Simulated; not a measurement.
The numbers below are computed, except where a source is named.
Species: Th0.5+. Configuration: [Rn] 7s2 6d(up 1, down 0.5) (fractional occupations, a model configuration). Level of theory: scalar-relativistic Kohn-Sham, PBE, spin-polarised, spherical densities, finite nucleus; Fermi nuclear charge, rms radius 5.7848 fm (a radial shooting solver on a logarithmic mesh with Libxc functionals).

Normalised radial functions P(r) = r R(r), r in bohr:

```
   r/bohr * 6p down (the largest magnitude, 0.863, reaches the edge; | marks zero)
0.0007707                             *
 0.001053                             *
  0.00145                             *
 0.001997                             *
  0.00275                             *
 0.003757                             *
 0.005173                             |*
 0.007124                             |*
 0.009733                             | *
   0.0134                             |  *
  0.01846                             |   *
  0.02542                             |    *
  0.03473                             |    *
  0.04782                             |  *
  0.06586                            *|
  0.08998                       *     |
   0.1239                      *      |
   0.1706                            *|
    0.235                             |       *
    0.321                             |       *
   0.4421                         *   |
   0.6088              *              |
   0.8318                      *      |
    1.145                             |             *
    1.577                             |                          *
    2.172                             |                     *
    2.968                             |          *
    4.087                             |  *
    5.628                             *
    7.689                             *
    10.59                             *
```

6p down: eigenvalue -26.701 eV, 4 radial nodes at r = 0.0613, 0.174, 0.404, 0.925 bohr, <r> = 1.87 bohr, 90 % of the charge inside 2.69 bohr.

The calculation behind this needed 0.5 s of wall time on one thread (processor not recorded).
